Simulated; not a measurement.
Values are calculated unless marked as measured or tabulated.
Exchange energies: the exact (Fock) value of the Kohn-Sham orbitals and density-functional approximations, in hartree. Species: Ra2+ [Rn]; Co4+ [Ar] 3d5; Cn [Rn] 5f14 6d10 7s2; Ne [Ne]; Kr [Kr]. Code: a radial shooting solver on a logarithmic mesh with Libxc functionals. Model: non-relativistic Kohn-Sham, PBE, spin-polarised, spherical densities, point nucleus. Every spin shell is full or empty, so the densities are truly spherical. Functionals are evaluated on that one density, not self-consistently.

| functional | Ra2+ | Co4+ | Cn | Ne | Kr |
|---|---|---|---|---|---|
| exact | -401.108 | -56.6147 | -595.266 | -12.0448 | -93.7540 |
| LDA | -386.30 | -52.936 | -575.72 | -10.995 | -88.584 |
| B88 | -401.17 | -56.625 | -595.39 | -12.098 | -93.824 |
| PBEsol | -393.98 | -54.960 | -585.79 | -11.625 | -91.400 |
| RPBE | -400.01 | -56.546 | -593.69 | -12.119 | -93.613 |
| PW91 | -401.10 | -56.576 | -595.30 | -12.076 | -93.784 |
| PW86 | -399.24 | -56.716 | -592.17 | -12.182 | -93.797 |
| OPTX | -408.93 | -56.926 | -608.65 | -12.081 | -94.585 |
| SOGGA | -393.95 | -54.944 | -585.76 | -11.618 | -91.385 |
| G96 | -402.81 | -56.746 | -597.95 | -12.102 | -94.071 |
| EV93 | -398.75 | -56.852 | -591.60 | -12.339 | -93.737 |
| SCAN | -401.13 | -56.757 | -594.91 | -12.115 | -94.004 |
| r2SCAN | -400.17 | -56.606 | -593.63 | -12.095 | -93.751 |
| MS2 | -398.26 | -56.471 | -591.06 | -12.122 | -93.361 |
| TASK | -393.96 | -55.119 | -585.65 | -11.747 | -91.495 |
| MVS | -401.22 | -56.582 | -595.29 | -12.069 | -93.813 |

Cost: 5 timed runs behind this needed 0.17 to 0.54 s of wall time each (median 0.28 s), on one thread (processor not recorded).
